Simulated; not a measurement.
Born–Oppenheimer molecular dynamics of CH6BClS (10 atoms, charge 0, multiplicity 1). It starts at the highest image of a converged band, a first-order saddle point between two minima.

All numbers below come from RKS PBE/def2-SVP.

```yaml
ensemble: NVE (velocity Verlet)
time_step: 0.5 fs
steps_asked: 200
starting_velocities_drawn_for: 300 K
seed: 11492
```

First frame:

```xyz
10
Properties=species:S:1:pos:R:3
B 0.024 0.435 0.044
Cl -0.072 -0.583 2.011
C 1.388 0.052 -0.645
H 1.425 -1.024 -0.908
H 1.471 0.621 -1.598
H 2.284 0.290 -0.036
H -1.059 0.131 -0.412
S -0.144 2.214 0.832
H 1.180 2.430 1.088
H -0.212 0.911 1.975
```

(1) How far do the bonds stretch over the last three quarters of this one trajectory? (Pairs bonded in most of those frames.)

Answers

(1) 
| bond | mean (Å) | spread (Å) | shortest | longest |
| --- | --- | --- | --- | --- |
| B1–C3 | 1.567 | 0.019 | 1.53 | 1.60 |
| B1–H7 | 1.218 | 0.021 | 1.18 | 1.25 |
| B1–S8 | 1.850 | 0.048 | 1.79 | 1.96 |
| Cl2–H10 | 1.361 | 0.086 | 1.24 | 1.56 |
| C3–H4 | 1.109 | 0.007 | 1.10 | 1.12 |
| C3–H5 | 1.119 | 0.036 | 1.06 | 1.18 |
| C3–H6 | 1.113 | 0.033 | 1.06 | 1.17 |
| S8–H9 | 1.374 | 0.043 | 1.31 | 1.43 |

Mean temperature of the second half: 398 K. The conserved energy stayed within 0.25 meV per atom of its start (net change 0.18 meV per atom), so the integration is sound. The kinetic energy rose, since the run started high on the potential surface and went downhill. It ends in pieces (CH5BS + ClH), so much of that is their flight and rotation, not heat. A run of 0.1 ps of so small a system gives no equilibrium averages. The orbitals stay closed-shell, which can raise the energy where a bond breaks towards radicals; this wasn't checked here.

The run took 6.2 min on 2 threads of Intel(R) Xeon(R) Platinum 8259CL CPU @ 2.50GHz (Skylake/Cascade Lake), with other jobs on the host, peak memory 0.15 GiB.
